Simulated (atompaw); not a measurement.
**neptunium (Np): one change to a PAW (atompaw) potential, before and after**

neptunium, PAW, made with atompaw 4.2.0.5 (PBE, scalar-relativistic). Core [Xe] 4f14 5d10, reference 5f5 6s2 6p6 6d0 7s2 7p0. Waves: 6s (bound); 7s (bound); 6p (bound); 7p (bound, empty); 6d (bound, empty); 6d channel at 2.55 Ry; 5f (bound); 5f channel at 0.55 Ry. Local part: troulliermartins scheme with l = 4 at -0.5 Ry, radius 2.90 bohr. Core correction: smooth core density matched at 2.05 bohr. Augmentation charge: sinc compensation charge, radius 2.85 bohr; PAW radius 3.00 bohr; waves and projectors: bloechl.

Change: waves 6s (bound): rc 2.35 bohr; 7s (bound): rc 3.00 bohr; 6p (bound): rc 2.90 bohr; 7p (bound): rc 3.00 bohr; 6d (bound): rc 3.00 bohr; 6d channel at 2.55 Ry: rc 3.00 bohr; 5f (bound): rc 3.00 bohr; 5f channel at 0.55 Ry: rc 3.00 bohr; augmentation sinc compensation charge, radius 2.85 bohr; PAW radius 3.00 bohr; waves and projectors: custom rrkj gramschmidtortho.

Cutoffs: the cutoffs (Ry, on a coarse ladder) from which the occupation-weighted sum of valence levels, in a spherical-Bessel basis at the reference potential, stays within 10 and 1 mRy of its value at 400 Ry; they do not see the model core or the augmentation charge, which bear on the density cutoff.

**Question.** What does the change do?

**Answer.** The potential gets softer (30 Ry and 35 Ry → 15 Ry and 21 Ry); the range in which the s phases agree narrows (upper end 2.6 → 1.5); the range in which the p phases agree narrows (upper end 4.5 → 1.0); neither file shows a bound ghost.

| quantity | base | changed |
| --- | --- | --- |
| cutoff, loose | 30 Ry | 15 Ry |
| cutoff, tight | 35 Ry | 21 Ry |
| loose cutoff by channel (10 mRy a level) | s 10 Ry, p 12 Ry, f 25 Ry | s 8 Ry, p 8 Ry, f 12 Ry |
| bound ghosts | none | none |
| s: phases at 3.02 bohr within 0.05 rad from the reference energy up to (Ry; the scan ends near 5) | 2.6 | 1.5 |
| p: phases at 3.02 bohr within 0.05 rad from the reference energy up to (Ry; the scan ends near 5) | 4.5 | 1.0 |
| d: phases at 3.02 bohr within 0.05 rad from the reference energy up to (Ry; the scan ends near 5) | to the end of the scan | to the end of the scan |
| f: phases at 3.02 bohr within 0.05 rad from the reference energy up to (Ry; the scan ends near 5) | 1.8 | 1.5 |
| lowest overlap eigenvalue by channel | s 0.46, p 0.66, d 0.78, f 1.00 | s 0.38, p 0.02, d 0.23, f 0.86 |

 The cutoffs see the waves, projectors and local potential, not the compensation charge or the core.

Run times: of two timed runs behind this, the shorter needed 65 s of wall time and the longer 70 s, on one thread (processor not recorded).
